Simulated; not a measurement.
cis-Zr(py)2Cl4 (C₁₀H₁₀Cl₄N₂Zr): single points at one geometry.

```yaml
crystal:
  periodic: [false, false, false]
  atoms:
    - {symbol: C, position_ang: [-0.684376, 0.898453, 1.380937]}
    - {symbol: C, position_ang: [-0.582802, 0.909924, 2.776582]}
    - {symbol: C, position_ang: [-1.355840, 0.006349, 3.518321]}
    - {symbol: C, position_ang: [-2.195526, -0.880939, 2.831037]}
    - {symbol: C, position_ang: [-2.226007, -0.837720, 1.432858]}
    - {symbol: C, position_ang: [1.362883, -0.933212, -0.722402]}
    - {symbol: C, position_ang: [2.757806, -0.987346, -0.623867]}
    - {symbol: C, position_ang: [3.523338, -0.064553, -1.349503]}
    - {symbol: C, position_ang: [2.859801, 0.883100, -2.140969]}
    - {symbol: C, position_ang: [1.460954, 0.878194, -2.172229]}
    - {symbol: Cl, position_ang: [-1.383605, 0.036952, -4.080768]}
    - {symbol: Cl, position_ang: [-4.079559, 0.101898, -1.414231]}
    - {symbol: Cl, position_ang: [-1.334188, 2.431638, -1.422950]}
    - {symbol: Cl, position_ang: [-1.489145, -2.358426, -1.389628]}
    - {symbol: N, position_ang: [-1.484686, 0.036993, 0.716923]}
    - {symbol: N, position_ang: [0.721674, -0.014838, -1.476902]}
    - {symbol: Zr, position_ang: [-1.721651, 0.044510, -1.725948]}
    - {symbol: H, position_ang: [-0.129910, 1.615987, 0.757243]}
    - {symbol: H, position_ang: [0.088748, 1.628985, 3.266886]}
    - {symbol: H, position_ang: [-1.307841, -0.003602, 4.617903]}
    - {symbol: H, position_ang: [-2.825423, -1.606436, 3.364920]}
    - {symbol: H, position_ang: [-2.856146, -1.526489, 0.850889]}
    - {symbol: H, position_ang: [0.719911, -1.661027, -0.204403]}
    - {symbol: H, position_ang: [3.228710, -1.753499, 0.008279]}
    - {symbol: H, position_ang: [4.622799, -0.085944, -1.302183]}
    - {symbol: H, position_ang: [3.412667, 1.626329, -2.732723]}
    - {symbol: H, position_ang: [0.897414, 1.614688, -2.764074]}
basis:
  gaussian: {orbitals: def2-TZVP, fitting: {mean_field: def2-universal-jkfit}, initial_orbitals: start.molden}
hamiltonian: {xc: pbe0, dispersion: d4}
scf: {omitted_lower_state_checks: [starts]}
output: {orbitals: {seedname: orbitals}}
```

The file start.molden holds the orbitals of an earlier run on this structure, at another level or in another basis.

```sh
$ dft run in.yaml --threads 2 --pin off --events-out ev --progress --plain --max-ram 22528MiB --backend cuda --devices 0, --max-vram 18GiB
```

Shortened log:

```
Functional definition: PBE0
1851 factors; integrals over basis functions are off by at most 9.1e-1 eV
mean field evaluation 1: about -64857.7549 eV, gradient 2.6e2 eV
mean field evaluation 2: about -64867.0336 eV, gradient 9.2e0 eV
mean field evaluation 4: about -64867.2330 eV, gradient 2.7e-1 eV
mean field evaluation 8: about -64867.2335 eV, gradient 1.2e-5 eV
mean field -64867.23348323 eV, -2383.8268619186 hartree, gradient 1.2e-5 eV, S^2 0.000000; 0 other end points of the search recorded, 0 dependent functions left out
reference -64867.23354412 eV, -2383.8268641565 hartree; 82, 82 occupied and 538, 538 virtual orbitals, 1851 factors
Total energy: -64868.36987026 eV, -2383.8686233716 hartree
Checks for a lower state left out: starts
```

Run time 4.5 s (2 threads of AMD EPYC 7R13 on a shared host and a share (18 GiB) of an NVIDIA H100 80GB HBM3), peak host memory 1 GiB.

First input, but with `hamiltonian: {xc: pbe, dispersion: d4}`, `output: {forces: true, orbitals: {seedname: orbitals}}` (abridged; 5 s):

```
Functional definition: PBE
mean field -64863.00213042 eV, -2383.6713625711 hartree, gradient 1.4e-5 eV, S^2 0.000000
Total energy: -64864.29419084 eV, -2383.7188449158 hartree
Atom 0 force     0.049692     0.069005     0.106506 eV/Å
Atom 1 force    -0.041274    -0.035024    -0.041232 eV/Å
Atom 2 force     0.000765    -0.003875    -0.054092 eV/Å
Atom 3 force     0.032577     0.040684    -0.043594 eV/Å
Atom 4 force    -0.043117    -0.071109     0.113767 eV/Å
Atom 5 force     0.102024    -0.079029     0.046477 eV/Å
Atom 6 force    -0.042600     0.043012    -0.039002 eV/Å
Atom 7 force    -0.052846     0.003379    -0.000699 eV/Å
Atom 8 force    -0.046194    -0.039341     0.033080 eV/Å
Atom 9 force     0.116773     0.070468    -0.043680 eV/Å
Atom 10 force    -0.022699    -0.001006     0.038002 eV/Å
Atom 11 force     0.037997     0.002237    -0.021618 eV/Å
Atom 12 force    -0.033419     0.004530    -0.007035 eV/Å
Atom 13 force    -0.008533    -0.002533    -0.032959 eV/Å
Atom 14 force     0.007225     0.015727     0.179947 eV/Å
Atom 15 force     0.182522    -0.018012     0.007667 eV/Å
Atom 16 force    -0.027163     0.000105    -0.026251 eV/Å
Atom 17 force    -0.165491    -0.238839     0.206554 eV/Å
Atom 18 force    -0.196430    -0.204384    -0.140323 eV/Å
Atom 19 force    -0.011561     0.000640    -0.315309 eV/Å
Atom 20 force     0.177875     0.212186    -0.152164 eV/Å
Atom 21 force     0.194132     0.223314     0.188047 eV/Å
Atom 22 force     0.213758     0.240879    -0.153449 eV/Å
Atom 23 force    -0.134625     0.218696    -0.182786 eV/Å
Atom 24 force    -0.315293     0.007324    -0.012286 eV/Å
Atom 25 force    -0.158057    -0.217423     0.167700 eV/Å
Atom 26 force     0.183962    -0.241609     0.178734 eV/Å
Dipole moment:     1.511163    -0.039300     1.516097 e Å
Checks for a lower state left out: starts
```

The first input with `gaussian: {orbitals: STO-3G}`, `hamiltonian: {xc: hf}` (abridged; 1.9 s):

```
Functional definition: HF
mean field -158082.67723261 eV, -5809.4312360111 hartree, gradient 2.3e-5 eV, S^2 0.000000
Total energy: -158082.67723261 eV, -5809.4312360111 hartree
Checks for a lower state left out: starts
```

The first input with `gaussian: {orbitals: def2-SVP, initial_orbitals: start.molden}` (abridged; 3.8 s):

```
Functional definition: PBE0
mean field -64836.00572842 eV, -2382.6792630964 hartree, gradient 5.0e-5 eV, S^2 0.000000
Total energy: -64837.14212961 eV, -2382.7210250699 hartree
Checks for a lower state left out: starts
```

First input, but with `gaussian: {orbitals: def2-SVP, initial_orbitals: start.molden}`, `hamiltonian: {xc: pbe, dispersion: d4}` (abridged; 3.4 s):

```
Functional definition: PBE
mean field -64831.43878674 eV, -2382.5114310852 hartree, gradient 1.3e-5 eV, S^2 0.000000
Total energy: -64832.73085725 eV, -2382.5589138006 hartree
Checks for a lower state left out: starts
```

Geometry: PBE-D4/def2-SVP.

In the def2 sets Zr takes a core potential, while STO-3G treats all electrons; there is no spin–orbit coupling. Single mean-field runs in def2-TZVP are fitted with def2-universal-jkfit. The restricted singlet is unstable towards broken spin symmetry in Hartree–Fock (as tested in another run); at PBE0-D4/def2-TZVP, PBE-D4/def2-TZVP, HF/STO-3G, PBE0-D4/def2-SVP and others this wasn't settled.
